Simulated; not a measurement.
Reactions of C2HF3Zr (`C#[C][Zr]([F])([F])[F]`).

Isolated molecules relaxed with PBE0-D4/def2-TZVP; ΔE leaves out vibrations. CCSD(T)/CBS is the MP2 limit (def2-TZVPP, def2-QZVPP) plus CCSD(T) − MP2 in def2-TZVPP, frozen cores. This one scheme is used for every species. Functionals use def2-TZVPP. def2 core potentials past Kr. For Br, Ga, In, Se, Zr outer-core shells are correlated without core-valence functions, which leaves a few kJ/mol of doubt a bond. Scalar relativity is left out up to krypton. Each species was taken in one conformer, which may not be the lowest.

| reaction | ωB97X-V (kJ/mol) | r2SCAN-D4 (kJ/mol) | CCSD(T)/CBS(def2) (kJ/mol) |
| --- | --- | --- | --- |
| `C#[C][Zr]([F])([F])[F]` + `O=C=[N][GaH][Cl]` → `O=C=[N][Zr]([F])([F])[F]` + `C#[C][GaH][Cl]` | -58 | -57 | -58 |
| `C#[C][Zr]([F])([F])[F]` + `CCCBr` → `[F][Zr]([F])([F])[Br]` + `C#CCCC` | -164 | -167 | -159 |
| `C#[C][Zr]([F])([F])[F]` + `CC(C)N` → `CC(C)[NH][Zr]([F])([F])[F]` + `C#C` | -46 | -44 | -50 |
| `C#[C][Zr]([F])([F])[F]` + HCl → `[F][Zr]([F])([F])[Cl]` + `C#C` | -134 | -134 | -130 |
| `C#[C][Zr]([F])([F])[F]` + `OBCl` → `[F][Zr]([F])([F])[Cl]` + `C#CBO` | -86 | -88 | -84 |
| `C#[C][Zr]([F])([F])[F]` + `CC(C)[NH][InH][Cl]` → `CC(C)[NH][Zr]([F])([F])[F]` + `C#[C][InH][Cl]` | -57 | -51 | -52 |
| `C#[C][Zr]([F])([F])[F]` + H₂O → `[OH][Zr]([F])([F])[F]` + `C#C` | -113 | -106 | -105 |
| `C#[C][Zr]([F])([F])[F]` + `N=C(Cl)[SeH]` → `[F][Zr]([F])([F])[SeH]` + `C#CC(=N)Cl` | -88 | -95 | -90 |
| `C#[C][Zr]([F])([F])[F]` + `C[Si](C)(C)Cl` → `[CH3][Zr]([F])([F])[F]` + `C#C[Si](C)(C)Cl` | 33 | 32 | 30 |

Largest T1 diagnostic: 0.018, for `O=C=[N][Zr]([F])([F])[F]`.

Wall-clock times of runs on species here (2 to 16 atoms): PBE0-D4/def2-TZVPP single point (24 runs), 0.2 to 12 s each on 2 to 4 threads, plus one NVIDIA H100 GPU for 3 of the runs; PBE0-D4/def2-TZVP vibrational analysis (20 runs), 0.8 s to 4.7 min each on 2 to 4 threads. They ran on various AMD EPYC and Arm Neoverse processors (where recorded). Some hosts and some GPUs were shared, and the program was a development build.
